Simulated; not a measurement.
Valence configurations of Ac I (all share [Rn]). Method: Dirac Kohn-Sham, LDA (Slater exchange, Perdew-Wang correlation), spin-unpolarised, spherical densities, point nucleus; open shells are shared between the two j in proportion to 2j + 1; computed with a radial shooting solver on a logarithmic mesh with Libxc functionals. Energies are relative to 6d1 7s2; eigenvalues in eV.

valence              E (eV)  e(5f5/2)  e(5f7/2)  e(6d3/2)  e(6d5/2)  e(7p1/2)
6d1 7s2               0.000         -         -    -2.606    -2.223         -
5f1 7s2               2.616    -0.519    -0.185         -         -         -
6d1 7s1 7p1           2.861         -         -    -3.561    -3.143    -2.272
5f0.5 6d1.5 7s1       2.985    -0.538    -0.193    -3.240    -2.876         -
5f0.5 6d0.5 7s1 7p1   4.062    -0.613    -0.237    -3.282    -2.897    -2.224
7s1 7p2               4.660         -         -         -         -    -2.984
5f0.5 6d1 7s0.5 7p1   4.905    -0.363    -0.006    -3.114    -2.742    -2.172
5f1 6d1 7p1           7.201    -0.412    -0.107    -3.417    -3.057    -2.521

NIST lists [Rn] 6d1 7s2 as the ground configuration; this level of theory agrees among the configurations tried. The energies are those of spherical spin-averaged densities, not of single terms. No valid solution was reached for [Rn] 5f0.5 6d0.5 7s2; [Rn] 5f0.5 6d1 7s1 7p0.5.

Timing: 10 timed runs behind this (2 unconverged or failed) lasted 0.2 to 2.7 s of wall time each (median 0.49 s), on one thread (processor not recorded).
